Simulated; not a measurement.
```yaml
crystal:
  periodic: [false, false, false]
  atoms:
    - {symbol: F, position_ang: [-4.911960, -0.001152, -0.041797]}
    - {symbol: Ge, position_ang: [-1.353276, 0.629245, -1.223785]}
    - {symbol: C, position_ang: [1.756049, -0.191609, 1.387657]}
    - {symbol: O, position_ang: [0.982032, -2.523180, -0.636987]}
    - {symbol: H, position_ang: [-1.492975, 1.831706, -4.335758]}
    - {symbol: H, position_ang: [3.939212, 0.743801, 1.069891]}
    - {symbol: H, position_ang: [1.215558, -0.638409, 3.680019]}
basis:
  gaussian: {orbitals: def2-SVP, final_grid: {core_spheres: 8, valence_spheres: 7, degree: 23}}
hamiltonian: {xc: {name: B2GP-PLYP}}
accuracy: high
```

```sh
$ dft run in.yaml --threads 2 --pin off --events-out ev --progress --plain --max-ram 4352MiB
```

It prints (some lines left out):

```
Functional definition: B2GP-PLYP
1535 factors; integrals over basis functions are off by at most 2.7e-8 eV
mean field evaluation 1: about -62254.6004 eV, gradient 9.1e1 eV
mean field evaluation 2: about -62254.6126 eV, gradient 9.1e1 eV
mean field evaluation 4: about -62054.9967 eV, gradient 1.3e2 eV
mean field evaluation 8: about -62292.2524 eV, gradient 1.1e1 eV
mean field evaluation 16: about -62296.6243 eV, gradient 3.6e-2 eV
mean field -62296.62525885 eV, -2289.3587520935 hartree, gradient 2.3e-8 eV, S^2 0.000000; 6 other end points of the search recorded, 0 dependent functions left out; unrestricted orbitals would lower it
12 core orbitals not correlated: weight in the atoms' cores, before any rotation towards them, 1.000 or more for the frozen orbitals, at most 0.000 for the correlated occupied ones
reference -62296.62529742 eV, -2289.3587535111 hartree; 17, 17 occupied and 60, 60 virtual orbitals, 1535 factors
second order -26.62197342 eV of doubles, -0.00000000 eV of singles
Total energy: -62306.20920785 eV, -2289.7109557232 hartree
```

Question: Something in this input is off. What?

Answer: The geometry is stretched to more than twice its size. The run converged. The result belongs to that input, not to the molecule as meant.
